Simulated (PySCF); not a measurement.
# Shifts of the heteroatoms

Cartesian coordinates in Å; atom numbers follow the order of the lines, from 1:
```xyz
19

C     2.5350   -0.6332   -0.2176
N     1.3930    0.2188   -0.0562
C     1.4144    1.5772    0.0919
C     0.1493    2.0636    0.2203
C    -0.7288    0.9479    0.1471
C    -2.1137    0.7948    0.2111
C    -2.6425   -0.4709    0.1016
C    -1.8223   -1.5899   -0.0708
C    -0.4511   -1.4709   -0.1382
C     0.0908   -0.1955   -0.0273
H     2.5007   -1.1464   -1.1829
H     2.5675   -1.3864    0.5744
H     3.4433   -0.0343   -0.1698
H     2.3497    2.1054    0.0937
H    -0.1320    3.0897    0.3497
H    -2.7522    1.6560    0.3435
H    -3.7128   -0.6108    0.1471
H    -2.2761   -2.5669   -0.1527
H     0.1779   -2.3389   -0.2723
```

[PySCF: GIAO PBE0/pcSseg-1 shieldings; GFN2-xTB structure; rapidly exchanging positions averaged; a single conformation; no solvent; non-relativistic Hamiltonian]

Predict the 15N NMR data.

## Answers


```json
{"atoms": "N2", "environment": "pyrrole-type ring nitrogen", "σ (ppm)": "117.9", "δ (ppm)": "-256.7"}
```

Shieldings were converted by a linear fit to measured shifts: 15N (scatter 6.3 ppm rms vs CH3NO2, solution or neat liquid). Occasional misses reach two or three times the rms, and more in compound classes unlike the fitted ones.

On a 500 MHz spectrometer 15N resonates near 50.7 MHz, so 1 ppm is 50.7 Hz.

The PBE0/pcSseg-1 NMR shielding run behind this (19 atoms in its input) took 34 s (wall time) on one thread (processor not recorded).
